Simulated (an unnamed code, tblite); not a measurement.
Removing and adding an electron: `Cc1cc(-c2sc(C(F)(F)F)cc2C)sc1-c1cc(C)c(-c2cc(C)c(C(F)(F)F)s2)s1`. Charge 0, multiplicity 1. Geometry: PBE-D4/def2-SVP. The unnamed code, gas phase; energy differences of separate SCF runs; the oxidised species was run as a doublet alone; the reduced species was run as a doublet alone.

The xTB rows come from tblite. Single mean-field runs in def2-SVP are fitted with def2-universal-jkfit.

| level | −HOMO (eV) | vertical IE (eV) | −LUMO (eV) | vertical EA (eV) | HOMO–LUMO gap (eV) | IE − EA (eV) |
| --- | --- | --- | --- | --- | --- | --- |
| GFN2-xTB | 10.15 | 11.83 | 8.45 | 6.83 | 1.70 | 5.00 |
| PBE0-D4/def2-SVP | 5.64 | 6.76 | 2.45 | 1.40 | 3.20 | 5.36 |

Estimate the rows for GFN1-xTB, PBE-D4/def2-SVP.


```csv
level,−HOMO (eV),vertical IE (eV),−LUMO (eV),vertical EA (eV),HOMO–LUMO gap (eV),IE − EA (eV),remarks
GFN1-xTB,10.81,12.51,9.08,7.40,1.73,5.11,–
PBE-D4/def2-SVP,4.80,6.46,2.92,1.38,1.87,5.09,HOMO above zero (-1 doublet)
```

   A HOMO above zero means that the electron is unbound at that level or that self-interaction error raises the level; the energy of removing that electron tells which. Raw xTB energy differences between charge states are shifted by several eV; the methods need an empirical correction for them. Sets without diffuse functions give affinities that are too small.

The unnamed code was a development build.
